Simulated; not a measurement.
Isolated molecules relaxed with PBE0-D4/def2-TZVP; ΔE leaves out vibrations. CCSD(T)/CBS adds triple-zeta CCSD(T) − MP2 to the extrapolated MP2 energy (def2 sets, frozen cores). This one scheme is used for every species. DFT in def2-TZVPP. B3LYP here is the variant with VWN-RPA as its local correlation; programs differ in this. HSE06 is defined as in plane-wave codes. Each species was taken in one conformer, which may not be the lowest.

`O[SiH]([SiH3])[O][AlH2]` + `NC#C[SiH3]` → `[AlH2][NH]C#C[SiH3]` + `O[SiH](O)[SiH3]`  (ligand exchange at the Al–O bond)

```csv
level,ΔE (kJ/mol),difference from CCSD(T)/CBS
LDA (SPW92),45.4,-7.3
revPBE-D4,44.7,-8.0
BLYP-D4,51.4,-1.3
B97M-V,54.1,1.4
PBE0-D4,50.5,-2.2
B3LYP-D4,55.1,2.4
r2SCANh-D4,53.4,0.7
r2SCAN0-D4,54.6,1.9
HSE06-D4,50.1,-2.6
BHLYP-D4,60.7,8.0
CAM-B3LYP-D4,58.0,5.3
ωB97X-V,54.8,2.1
ωB97M-V,53.9,1.2
B2PLYP,54.3,1.6
PBE-QIDH,52.5,-0.2
PBE,45.7,-7.0
revPBE,45.8,-6.9
BLYP,51.3,-1.4
r2SCAN,52.2,-0.5
PBE0,49.9,-2.8
B3LYP,54.5,1.8
r2SCANh,53.1,0.4
r2SCAN0,54.3,1.6
HSE06,49.5,-3.2
BHLYP,59.3,6.6
CAM-B3LYP,57.2,4.5
LC-ωPBE,54.8,2.1
RPA@PBE/def2-TZVPP,51.9,-0.8
HF/def2-SVP,68.7,16.0
CCSD/def2-SVP,58.3,5.6
CCSD(T)/def2-SVP,56.0,3.3
MP2/def2-TZVPP,51.2,-1.5
SCS-MP2/def2-TZVPP,53.9,1.2
CCSD/def2-TZVPP,54.6,1.9
CCSD(T)/def2-TZVPP,52.2,-0.5
HF/def2-QZVPP,66.0,13.3
MP2/def2-QZVPP,51.9,-0.8
SCS-MP2/def2-QZVPP,54.5,1.8
HF/CBS(def2),66.2,13.5
CCSD/CBS(def2),55.1,2.4
CCSD(T)/CBS,52.7,0
```

Largest T1 diagnostic among the species: 0.014.

At CCSD(T), def2-SVP lies +3.3 kJ/mol from the extrapolated value and def2-TZVPP −0.5 kJ/mol. From PBE to PBE0 (25 % exact exchange), in def2-TZVPP and without D4, ΔE moves by +4.2 kJ/mol.

CCSD(T)/CBS has its own doubt, a few kJ/mol and more with outer-core shells, so smaller differences from it don't rank the levels.

Wall-clock times of runs on species here (9 to 12 atoms): revPBE-D4/def2-TZVPP single point (4 runs), 2.2 to 2.8 s each on 2 to 4 threads; CAM-B3LYP-D4/def2-TZVPP single point (4 runs), 3.3 to 5.5 s each on 2 to 4 threads; B97M-V/def2-TZVPP single point (4 runs), 8.6 to 13 s each on 2 to 4 threads; PBE0-D4/def2-TZVP vibrational analysis (4 runs), 72 s to 3.4 min each on 2 to 4 threads, plus one NVIDIA H100 GPU for one of the runs. They ran on AMD EPYC 7R13 or Arm Neoverse V1. The hosts and some GPUs were shared, so the times are rough. The program was a development build.
